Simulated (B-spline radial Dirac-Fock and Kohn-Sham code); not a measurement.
**Form factor and incoherent scattering function of Es³⁴⁺**

System: einsteinium as Es³⁴⁺, configuration [Kr] 4d10 4f14 5s2 5p3.

Method: relativistic Hartree-Fock (Dirac-Fock) wave functions, averaged over the configuration. Computed with a radial finite-basis atomic code. f₀ is the Fourier transform of the spherical electron density, S the Waller-Hartree incoherent function, and s = sin θ/λ.

| s (Å⁻¹) | f₀ | S |
| --- | --- | --- |
| 0 | 65.000 | 0.000 |
| 0.05 | 64.898 | 0.088 |
| 0.1 | 64.592 | 0.348 |
| 0.15 | 64.089 | 0.772 |
| 0.2 | 63.397 | 1.346 |
| 0.25 | 62.527 | 2.050 |
| 0.3 | 61.494 | 2.865 |
| 0.35 | 60.313 | 3.769 |
| 0.4 | 59.003 | 4.740 |
| 0.45 | 57.582 | 5.759 |
| 0.5 | 56.070 | 6.809 |
| 0.6 | 52.847 | 8.947 |
| 0.7 | 49.479 | 11.071 |
| 0.8 | 46.093 | 13.136 |
| 0.9 | 42.787 | 15.123 |
| 1 | 39.633 | 17.021 |
| 1.1 | 36.677 | 18.828 |
| 1.2 | 33.944 | 20.544 |
| 1.4 | 29.168 | 23.718 |
| 1.6 | 25.270 | 26.591 |
| 1.8 | 22.147 | 29.225 |
| 2 | 19.686 | 31.677 |
| 2.5 | 15.662 | 37.228 |
| 3 | 13.344 | 41.928 |
| 3.5 | 11.592 | 45.628 |
| 4 | 9.992 | 48.446 |
| 5 | 7.347 | 52.425 |
| 6 | 5.760 | 55.202 |

f₀ starts at the number of electrons, 65, and has fallen to half at s ≈ 1.26 Å⁻¹. The sum of ⟨r²⟩ over the electrons is 5.564 bohr².
